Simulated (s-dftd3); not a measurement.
HI2Si, charge +1, singlet, at a GFN2-xTB geometry (a state made from the parent by changing its charge); D3(bjm) for pbe0 (s-dftd3 1.4.0).

The s-dftd3 input:
```
$ s-dftd3 mol.xyz --bjm pbe0 --json dftd3.json --noedisp --grad

# file mol.xyz
4

I     -2.09450792    -0.20477905     0.01661732
Si    -0.02314993     1.01325078    -0.01259725
I      2.10168311    -0.10927252    -0.01271287
H     -0.05618633     2.45922260    -0.03057432
```

Q: Write the output that s-dftd3 gives for this input, abridged.

A: 
```
-----------------------------------
 s i m p l e   D F T - D 3  v1.4.0
-----------------------------------

Rational (Becke-Johnson) damping: pbe0-D3(BJ)
---------------------
  s6         1.0000
  s8         0.5288
  s9         0.0000
  a1         0.0079
  a2         6.1623
 alp        14.0000
--------------------

Dispersion energy:      -2.1275012830254E-02 Eh

Gradient norm:           4.3903463234311E-03 Eh/a0
--------------------------------------------------
     #    Z           dE/dx      dE/dy      dE/dz
--------------------------------------------------
     1   53 I    -2.814E-03 -8.648E-04  2.975E-05
     2   14 Si   -3.143E-05  1.376E-03 -1.710E-05
     3   53 I     2.850E-03 -7.359E-04 -9.844E-06
     4    1 H    -5.145E-06  2.252E-04 -2.799E-06
--------------------------------------------------

Virial:
--------------------------------------------------
      component           x          y          z
--------------------------------------------------
          x       2.246E-02  4.162E-04 -1.558E-04
          y       4.162E-04  4.167E-03 -5.523E-05
          z      -1.558E-04 -5.523E-05  1.739E-06
--------------------------------------------------

[Info] JSON dump of results written to 'dftd3.json'
```
